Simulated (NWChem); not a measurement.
# C₂H₆AlN; SMILES of its parts N#CC.[AlH3]

```xyz
10

Al     1.8781     0.1013     0.6899
H      2.3169    -1.4392     0.6117
H      2.5366     1.1145    -0.3648
H      1.4802     0.6854     2.1296
C     -2.3606    -0.2425    -1.1576
C     -1.0383    -0.1354    -0.5827
N      0.0147    -0.0501    -0.1245
H     -2.6057    -1.3000    -1.3323
H     -2.3954     0.2990    -2.1138
H     -3.1010     0.1909    -0.4701
```
Atoms are numbered in this order, from 1.

Structure relaxed at the PBE0/def2-SVP level.

Question: List the 6 lowest vertical singlet excitations and the 6 lowest triplet ones from BHandHLYP/6-31G* (spherical d), full TDDFT (NWChem).

Answer: 
```json
[
 {"state": "S1", "energy (eV)": "6.49", "oscillator strength": "0.000", "leading excitation (squared amplitude)": "HOMO → LUMO (0.32)"},
 {"state": "S2", "energy (eV)": "6.59", "oscillator strength": "0.009", "leading excitation (squared amplitude)": "HOMO−1 → LUMO (0.44)"},
 {"state": "S3", "energy (eV)": "6.59", "oscillator strength": "0.009", "leading excitation (squared amplitude)": "HOMO−1 → LUMO+1 (0.44)"},
 {"state": "S4", "energy (eV)": "6.92", "oscillator strength": "0.224", "leading excitation (squared amplitude)": "HOMO−1 → LUMO (0.35)"},
 {"state": "S5", "energy (eV)": "7.30", "oscillator strength": "0.012", "leading excitation (squared amplitude)": "HOMO → LUMO+2 (0.89)"},
 {"state": "S6", "energy (eV)": "7.30", "oscillator strength": "0.012", "leading excitation (squared amplitude)": "HOMO−1 → LUMO+2 (0.89)"},
 {"state": "T1", "energy (eV)": "5.27", "oscillator strength": "spin-forbidden", "leading excitation (squared amplitude)": "HOMO−3 → LUMO+1 (0.29)"},
 {"state": "T2", "energy (eV)": "6.02", "oscillator strength": "spin-forbidden", "leading excitation (squared amplitude)": "HOMO → LUMO+1 (0.31)"},
 {"state": "T3", "energy (eV)": "6.02", "oscillator strength": "spin-forbidden", "leading excitation (squared amplitude)": "HOMO → LUMO (0.31)"},
 {"state": "T4", "energy (eV)": "6.47", "oscillator strength": "spin-forbidden", "leading excitation (squared amplitude)": "HOMO−1 → LUMO+1 (0.32)"},
 {"state": "T5", "energy (eV)": "6.63", "oscillator strength": "spin-forbidden", "leading excitation (squared amplitude)": "HOMO−1 → LUMO (0.23)"},
 {"state": "T6", "energy (eV)": "6.81", "oscillator strength": "spin-forbidden", "leading excitation (squared amplitude)": "HOMO → LUMO+2 (0.81)"}
]
```
